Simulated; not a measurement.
`CCB(O)CC` + `C#CNCN` → `C#CN(C)CN` + `CCB(C)O`  (substitution at a C–C bond)

Computed with an electronic-structure code on PBE0-D4/def2-TZVP structures; ΔE is electronic, products minus reactants. CCSD(T)/CBS adds triple-zeta CCSD(T) − MP2 to the extrapolated MP2 energy (def2 sets, frozen cores). Functionals use def2-TZVPP. B3LYP here is the variant with VWN-RPA as its local correlation; programs differ in this. One conformer a species, not always the lowest.

`CCB(O)CC`:

Z-matrix (Å, degrees):
```
C
C 1 1.525
H 1 1.093 2 111.7
H 1 1.093 2 111.7 3 -120.2
H 1 1.093 2 111.4 3 119.8
B 2 1.573 1 116.8 3 174.0
H 2 1.095 1 110.8 3 -59.2
H 2 1.102 1 108.8 3 55.6
C 6 1.581 2 123.9 1 -33.2
O 6 1.365 2 116.0 1 147.0
C 9 1.534 6 111.1 2 91.5
H 9 1.098 6 110.6 2 -147.3
H 9 1.095 6 110.8 2 -29.8
H 10 0.961 6 113.0 2 176.2
H 11 1.094 9 111.5 6 59.2
H 11 1.093 9 111.5 6 179.3
H 11 1.092 9 111.4 6 -60.6
```

`C#CNCN`:

Cartesian coordinates in Å:
```
C 1.201 -1.993 -1.423
C 0.666 -1.329 -0.574
N 0.118 -0.543 0.362
C -0.382 0.778 -0.060
N -0.624 1.676 1.022
H 1.681 -2.589 -2.161
H -0.509 -1.028 0.990
H 0.383 1.189 -0.720
H -1.304 0.680 -0.644
H -1.417 1.400 1.585
H 0.186 1.759 1.622
```

`C#CN(C)CN`:

```xyz
14

C    -1.768   -1.458    0.844
C    -1.061   -0.590    0.397
N    -0.260    0.373   -0.068
C    -0.708    1.057   -1.267
C     1.183    0.067   -0.031
N     1.674   -0.358    1.236
H    -2.409   -2.199    1.254
H    -0.610    0.435   -2.167
H    -1.753    1.341   -1.153
H    -0.113    1.963   -1.401
H     1.418   -0.708   -0.775
H     1.691    0.986   -0.334
H     1.251   -1.235    1.512
H     1.464    0.326    1.953
```

`CCB(C)O`:

Cartesian coordinates in Å:
```
C -1.223 -1.155 -0.991
C -0.215 -0.828 0.104
B 0.308 0.661 0.166
C 1.427 1.108 1.171
O -0.187 1.614 -0.673
H -2.133 -0.553 -0.895
H -1.537 -2.201 -0.964
H -0.809 -0.974 -1.988
H -0.639 -1.065 1.089
H 0.657 -1.491 0.027
H 1.460 2.190 1.312
H 2.404 0.803 0.775
H 1.333 0.623 2.146
H -0.847 1.268 -1.281
```

```tsv
level	ΔE (kJ/mol)
PBE0-D4	-0.7
B3LYP-D4	-1.7
ωB97M-V	-0.7
r2SCAN	-3.9
CCSD/def2-TZVPP	0.2
MP2/def2-QZVPP	-2.8
SCS-MP2/def2-QZVPP	-1.3
CCSD/CBS(def2)	1.6
```

Task: What does CCSD(T)/CBS give? (Best estimate.)

Result: The calculation gave: -0.2 kJ/mol. The listed levels differ from it by -0.5, -1.5, -0.5, -3.7, 0.4, -2.6, -1.1, 1.8 kJ/mol.

Largest T1 diagnostic among the species: 0.012.

In def2-TZVPP, CCSD(T) changes the Hartree–Fock value by −4.6 kJ/mol (the triples alone add −1.8 kJ/mol) and MP2 changes it by −6.6 kJ/mol.

CCSD(T)/CBS has its own doubt, a few kJ/mol and more with outer-core shells, so smaller differences from it don't rank the levels.

Wall times of runs on species here (11 to 17 atoms): PBE0-D4/def2-TZVPP single point (4 runs), 2 to 3.3 s each on 4 to 8 threads; B3LYP-D4/def2-TZVPP single point (4 runs), 3.5 to 5.5 s each on 4 to 8 threads; wB97M-V/def2-TZVPP single point (4 runs), 8.5 to 13 s each on 4 to 8 threads; MP2/def2-QZVPP single point (4 runs), 19 to 36 s each on 4 to 8 threads; PBE0-D4/def2-TZVP vibrational analysis, 3.1 min on 4 threads; CCSD(T)/def2-TZVPP single point (4 runs), 1.9 to 16 min each on 4 to 8 threads. They ran on Arm Neoverse V2 or Intel Xeon at 2.8 GHz. The hosts were shared, so the times are rough. The program was a development build.
